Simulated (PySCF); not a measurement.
## Ionisation energy of Es⁵⁵⁺ by level of theory

Es⁵⁵⁺ [Kr] 4d8 (3F) → Es⁵⁶⁺ [Kr] 4d7 (4F), as a difference of total energies. All numbers are calculated (PySCF 2.14, scalar relativity by spin-free X2C-1e, in an even-tempered Gaussian basis (18 s from 8 bohr⁻², ratio 2.5; 14 p from 10 bohr⁻², ratio 2.5; 8 d from 10 bohr⁻², ratio 2.5; 4 f from 48 bohr⁻², ratio 2.7; 3 g from 72 bohr⁻², ratio 2.7)). Correlated levels: outer shells: [Ar] 3d10 frozen; virtual orbitals above 40 to 60 times the deepest correlated orbital energy dropped. The calculations carry no spin-orbit coupling.

```
            method  ionisation energy (eV)
               UHF                  3481.8
               LDA                  3483.8
               PBE                  3483.8
              PBE0                  3483.9
MP2 (outer shells)                  3482.2
```

Estimate what r2SCAN gives.

3484.4 eV, closest to PBE0 among the rows shown.

Estimate what SCS-MP2 (outer shells) gives.

3482.2 eV, closest to MP2 (outer shells) among the rows shown.

Spin-orbit coupling is strong in these open shells (close to jj coupling). The scalar numbers leave it out and a first-order estimate fails, so it can dominate the gap to the real levels.

Breit and QED terms and the two-electron picture change are absent.

For comparison: 3449 ± 5 eV (theoretical estimate listed by NIST; NIST Atomic Spectra Database, ionization energies).
